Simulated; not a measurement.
Geometry optimisation, DFT PBE-D3(BJ), scalar-relativistic, plane waves, PAW.

input.yaml

```yaml
crystal:
  lattice:
    - [7.53, 0.0, 0.0]
    - [-3.765, 6.521171, 0.0]
    - [0.0, 0.0, 13.0]
  atoms:
    - { symbol: B, position: [0.0, 0.0, 0.07692308] }
    - { symbol: "N", position: [0.22222222, 0.11111112, 0.07692308] }
    - { symbol: B, position: [1.0e-08, 0.33333335, 0.07692308] }
    - { symbol: "N", position: [0.22222223, 0.44444446, 0.07692308] }
    - { symbol: B, position: [1.0e-08, 0.6666667, 0.07692308] }
    - { symbol: "N", position: [0.22222224, 0.77777781, 0.07692308] }
    - { symbol: B, position: [0.33333333, 0.0, 0.07692308] }
    - { symbol: "N", position: [0.55555556, 0.11111112, 0.07692308] }
    - { symbol: B, position: [0.33333334, 0.33333335, 0.07692308] }
    - { symbol: "N", position: [0.55555557, 0.44444446, 0.07692308] }
    - { symbol: B, position: [0.33333335, 0.6666667, 0.07692308] }
    - { symbol: "N", position: [0.55555557, 0.77777781, 0.07692308] }
    - { symbol: B, position: [0.66666667, 0.0, 0.07692308] }
    - { symbol: "N", position: [0.88888889, 0.11111112, 0.07692308] }
    - { symbol: B, position: [0.66666667, 0.33333335, 0.07692308] }
    - { symbol: "N", position: [0.8888889, 0.44444446, 0.07692308] }
    - { symbol: B, position: [0.66666668, 0.6666667, 0.07692308] }
    - { symbol: "N", position: [0.88888891, 0.77777781, 0.07692308] }
    - { symbol: S, position: [0.03703704, 0.29629631, 0.22153846], spin: 1.0 }
    - { symbol: H, position: [0.1851852, 0.70370374, 0.14769231] }
magnetization:
  spin_polarized: true
basis:
  ecutwfc: 420.0
kpoints:
  mp_grid: { grid: [2, 2, 1] }
hamiltonian:
  xc: pbe
  dispersion: d3bj
scf:
  occupations: { method: gaussian, width: 0.02 }
  lower_state_search: "off"
relax:
  f_tol: 0.03
  max_steps: 60
  adjacent_minimum: "off"
```

Launched with:

```bash
$ dft run input.yaml --threads 2 --pin off --max-ram 5120MiB --backend cpu --events-out ev --progress --plain --runs-dir out
```

Question: Where does it end, and by what steps?

Answer: The run converged. Limits of this set-up: slab without dipole correction, a typed lattice constant that wasn't relaxed here. After 10 steps the energy has fallen by 3.882 eV; S19 moved furthest, 0.84 Å.

| step | energy less start (eV) | largest force component (eV/Å) | accepted |
| --- | --- | --- | --- |
| 0 | 0.0000 | 4.546 | yes |
| 1 | -2.3450 | 2.054 | yes |
| 2 | -3.3645 | 0.776 | yes |
| 3 | -3.7133 | 0.560 | yes |
| 4 | -3.8282 | 0.587 | yes |
| 5 | -3.8680 | 0.165 | yes |
| 6 | -3.8711 | 0.178 | yes |
| 7 | -3.8764 | 0.210 | yes |
| 8 | -3.8807 | 0.124 | yes |
| 9 | -3.8821 | 0.050 | yes |
| 10 | -3.8823 | 0.019 | yes |

```xyz
20
Lattice="7.5300 0.0000 0.0000 -3.7650 6.5212 0.0000 0.0000 0.0000 13.0000" Properties=species:S:1:pos:R:3
B -0.007 -0.035 0.953
N 1.272 0.678 0.982
B -1.242 2.159 1.388
N 0.032 2.860 0.903
B -2.553 4.266 0.914
N -1.242 5.004 1.268
B 2.523 -0.001 1.071
N 3.774 0.678 0.985
B 1.272 2.132 0.865
N 2.524 2.853 0.766
B 0.069 4.271 0.913
N 1.270 5.034 0.796
B 5.052 -0.034 0.951
N 6.287 0.671 1.060
B 3.779 2.134 0.865
N 5.016 2.859 0.909
B 2.523 4.301 0.763
N 3.775 5.034 0.801
S -1.096 2.581 3.340
H -1.236 4.725 2.306
```

Whether the end is a true minimum wasn't checked by a vibrational analysis.

Time of the run: 78 s on 2 threads of Intel(R) Xeon(R) 6975P-C (Granite Rapids), on a shared host, peak memory 1.1 GiB.
